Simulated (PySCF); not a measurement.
This PySCF input asks for the NMR shieldings of SMILES C[C@]([SiH3])([GeH3])CN, C₃H₁₃GeNSi; the geometry comes from GFN2-xTB.

```python
import basis_set_exchange as bse
import numpy as np
from pyscf import gto, dft
from pyscf.prop import nmr

atoms = """
C     0.646874   -0.413560   -1.467315
C     0.215371    0.019992   -0.069110
Si   -0.387832    1.830990   -0.094000
Ge    1.781263   -0.102540    1.158789
C    -0.849811   -0.935841    0.462178
N    -2.041209   -0.930923   -0.368826
H    -0.214641   -0.448093   -2.131195
H     1.092452   -1.410327   -1.441305
H     1.381420    0.277746   -1.880069
H    -1.366711    2.031118   -1.165444
H    -0.997974    2.148965    1.202414
H     0.761829    2.708280   -0.328020
H     2.304895   -1.510738    1.231365
H     1.457335    0.303931    2.566486
H     2.925790    0.756362    0.713120
H    -0.454284   -1.959987    0.445884
H    -1.062656   -0.682588    1.519413
H    -2.692724   -1.640973   -0.052865
H    -2.509190   -0.032563   -0.308963
"""
names = dict.fromkeys(["C", "Si", "Ge", "N", "H"], "pcSseg-1")
basis = {el: gto.basis.parse(bse.get_basis(n, elements=[el], fmt="nwchem")) for el, n in names.items()}
mol = gto.M(atom=atoms, basis=basis, charge=0, verbose=0)
mf = dft.RKS(mol, xc="PBE0")
mf.grids.level = 2
mf.grids.alignment = dft.numint.BLKSIZE   # the property module wants whole blocks of grid points
mf.conv_tol = 1e-9
mf.kernel()

calc = nmr.RKS(mf)   # GIAO
C = mf.mo_coeff
Co = C[:, mf.mo_occ > 0]
resp = mf.gen_response(singlet=True, hermi=2)
def vind(x):   # induced exchange potential for any number of trial vectors
    d = np.einsum("pi,xij,qj->xpq", C, 2 * x.reshape(-1, C.shape[1], Co.shape[1]), Co, optimize=True)
    return np.einsum("xpq,pi,qj->xij", resp(d - d.transpose(0, 2, 1)), C, Co, optimize=True).ravel()
mo1, _ = nmr.rhf.solve_mo1(calc, with_cphf=vind)
sigma = calc.kernel(mo1)
for i, s in enumerate(sigma):   # ppm
    w = np.linalg.eigvalsh((s + s.T) / 2)
    print("%2d %-2s iso %8.1f  s11 %8.1f  s22 %8.1f  s33 %8.1f" % (i, mol.atom_pure_symbol(i), w.mean(), *w))
```

Problem. What does it print?

Solution. 
```
 0 C  iso    166.6  s11    148.5  s22    163.6  s33    187.9
 1 C  iso    169.3  s11    156.5  s22    168.8  s33    182.7
 2 Si iso    413.4  s11    374.9  s22    388.3  s33    477.0
 3 Ge iso   1531.2  s11   1412.0  s22   1465.3  s33   1716.3
 4 C  iso    132.9  s11    117.3  s22    132.3  s33    149.3
 5 N  iso    229.3  s11    189.9  s22    241.3  s33    256.7
 6 H  iso     29.0  s11     23.5  s22     28.0  s33     35.5
 7 H  iso     30.7  s11     25.5  s22     28.6  s33     37.9
 8 H  iso     30.5  s11     26.2  s22     28.2  s33     37.2
 9 H  iso     27.7  s11     23.9  s22     25.9  s33     33.2
10 H  iso     27.8  s11     24.5  s22     25.4  s33     33.7
11 H  iso     27.9  s11     24.0  s22     26.5  s33     33.2
12 H  iso     28.4  s11     21.7  s22     23.5  s33     39.9
13 H  iso     28.2  s11     21.4  s22     23.4  s33     39.7
14 H  iso     28.2  s11     21.5  s22     23.3  s33     39.7
15 H  iso     28.9  s11     22.9  s22     30.6  s33     33.0
16 H  iso     28.1  s11     21.5  s22     30.1  s33     32.7
17 H  iso     30.8  s11     23.0  s22     27.4  s33     42.0
18 H  iso     31.6  s11     23.3  s22     32.0  s33     39.6
```

These numbers come from an equivalent density-fitted implementation of the same equations, which agrees with the script to about 0.01 ppm for H and up to a few tenths of a ppm for heavy atoms, so last digits may differ.

Relativistic effects, spin–orbit coupling among them, are left out; they matter for Ge and for the light atoms bonded to it.

Size and cost of the density-fitted run: 198 basis functions, 67 s wall time on 1 thread of an Arm Neoverse N1, shared host; peak memory 0.83 GiB.
